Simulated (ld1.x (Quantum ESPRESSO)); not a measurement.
**How hard is this gold (Au) ultrasoft potential?**

```json
{
  "Element": "gold (Au)",
  "Generator": "ld1.x (Quantum ESPRESSO) 7.5",
  "Type": "ultrasoft",
  "Functional": "PBE",
  "Relativity": "scalar-relativistic",
  "Frozen core": "[Xe] 4f14",
  "Valence charge": "11",
  "Reference configuration": "5d9 6s2 6p0",
  "Partial waves": "6s (bound): rcut 1.90, rcutus 2.15 bohr; 6s channel at 0.95 Ry: rcut 1.90, rcutus 2.15 bohr; 6p (bound, empty): rcut 1.90, rcutus 2.50 bohr; 6p channel at 0.45 Ry: rcut 1.90, rcutus 2.50 bohr; 5d (bound): rcut 1.35, rcutus 1.50 bohr; 5d channel at 3.4 Ry: rcut 1.35, rcutus 1.50 bohr",
  "Local potential": "all-electron potential smoothed inside 2.35 bohr (lloc = -1)",
  "Core correction": "a·sin(br)/r model core inside 1.05 bohr",
  "Augmentation charge": "PSQ, inside the norm-conserving radii"
}
```

The pseudo-atom Hamiltonian at the reference potential is diagonalised in spherical Bessel functions j_l(qr) that vanish at 20 bohr, with q² up to the cutoff. All-electron valence levels (Ry): 6s -0.4897, 6p -0.0811, 5d -0.6577.

Q: How do the lowest levels (Ry) of each channel move with the cutoff, and are there ghosts?

A:

| cutoff (Ry) | s #1 | p #1 | p #2 | d #1 | f #1 | f #2 | Σ f·Δε (mRy) |
| --- | --- | --- | --- | --- | --- | --- | --- |
| 8 | -0.4887 | -0.0809 | 0.0543 | 0.0241 | 0.1152 | 0.2426 | 6139.9 |
| 15 | -0.4896 | -0.0811 | 0.0542 | -0.2520 | 0.1152 | 0.2426 | 3653.3 |
| 30 | -0.4899 | -0.0812 | 0.0542 | -0.6106 | 0.1152 | 0.2426 | 425.9 |
| 45 | -0.4899 | -0.0812 | 0.0542 | -0.6565 | 0.1152 | 0.2426 | 12.3 |
| 70 | -0.4899 | -0.0812 | 0.0542 | -0.6576 | 0.1152 | 0.2426 | 2.2 |
| 100 | -0.4899 | -0.0812 | 0.0542 | -0.6578 | 0.1152 | 0.2426 | 0.5 |
| 400 | -0.4899 | -0.0812 | 0.0542 | -0.6579 | 0.1152 | 0.2426 | 0.0 |

Result: no extra level below or beside the all-electron valence levels (s, p, d, f tested); 10 mRy is reached at 50 Ry and 1 mRy at 80 Ry.

The run behind this took 2.1 s of wall time on one thread (processor not recorded).
